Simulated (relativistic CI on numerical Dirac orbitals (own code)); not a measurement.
# Ts LXXV: sensitivity of the levels to the model

Base calculation: Dirac-Coulomb-Breit CI, KLI orbitals optimised for each configuration, model QED (radiative potential, 1s self-energy scaled to tabulated hydrogen-like ionisation energies up to Z = 110 and extrapolated), unscaled Slater integrals.

CI space (outside the closed core [Ar] 3d10): 4s²4p⁶4d⁷, 4s²4p⁶4d⁶4f, 4s²4p⁵4d⁸, 4s²4p⁵4d⁷4f, 4s4p⁶4d⁸, 4s4p⁶4d⁷4f, 4s²4p⁶4d⁶5s, 4s²4p⁶4d⁵4f5s, 4s²4p⁶4d⁶5p, 4s²4p⁵4d⁷5s, 4s²4p⁶4d⁵5s5p, 4s²4p⁶4d⁶5f, 4s²4p⁶4d⁶6s, 4p⁶4d⁸4f, 4s4p⁶4d⁷5s, 4p⁶4d⁹, 4p⁵4d¹⁰, 4p⁵4d⁹4f, 4s²4p⁶4d⁵5s², 4s²4p⁶4d⁴4f5s², 4s²4p⁵4d⁵4f5s², 4s4p⁶4d⁵4f5s², 4p⁶4d⁸5s, 4p⁵4d⁹5s, 4p⁵4d⁸4f5s, 4p⁶4d⁷5s², 4p⁶4d⁶4f5s², 4p⁵4d⁸5s², 4p⁵4d⁷4f5s². Double excitations out of closed p, d and f shells are left out; levels of such configurations are missing from the list, as are those of other unlisted configurations, and high levels can miss mixing partners.

Variants: (1) configuration mixing switched off; (2) one mean potential for all configurations. Shifts of the energy above 4s²4p⁶4d⁷ ⁴F9/2, in eV, for the lowest level and the first level of each name with at least 55 % of one term (blank where a level changes its place among those of its configuration and J or its character, or is not in the variant):

| Level | Base | Δ(1) | Δ(2) |
| --- | --- | --- | --- |
| 4s²4p⁶4d⁷ ⁴F9/2 | 0.000 | 0.000 | 0.000 |
| 4s²4p⁶4d⁷ ⁴F7/2 | 189.117 | -0.509 | +0.003 |
| 4s²4p⁶4d⁷ ²H11/2 | 200.300 | -0.131 | +0.002 |
| 4s²4p⁶4d⁷ ²F7/2 | 206.762 | -0.506 | +0.001 |
| 4s²4p⁶4d⁷ ²D3/2 | 224.903 | -1.494 | -0.002 |
| 4s²4p⁶4d⁷ ⁴F5/2 | 383.668 | -1.121 | +0.006 |
| 4s²4p⁵4d⁸ ⁴G°11/2 | 547.925 | -2.253 | -0.535 |

At this charge energies of transitions that change n are usually good to better than 1 %, and those within a shell (Δn = 0) to a few per cent.

Ionisation energy from the two ground configurations alone: base 5831.2 eV.

LS names give the leading component of a level, which can be under half, so a name can repeat, a term be missing and a line seem to break the LS rules.

Time and hardware: 3 timed runs behind this took 14 to 15 s of wall time each, on one thread of Intel Xeon Platinum 8259CL (Skylake/Cascade Lake). The hosts were shared, so the times are rough.
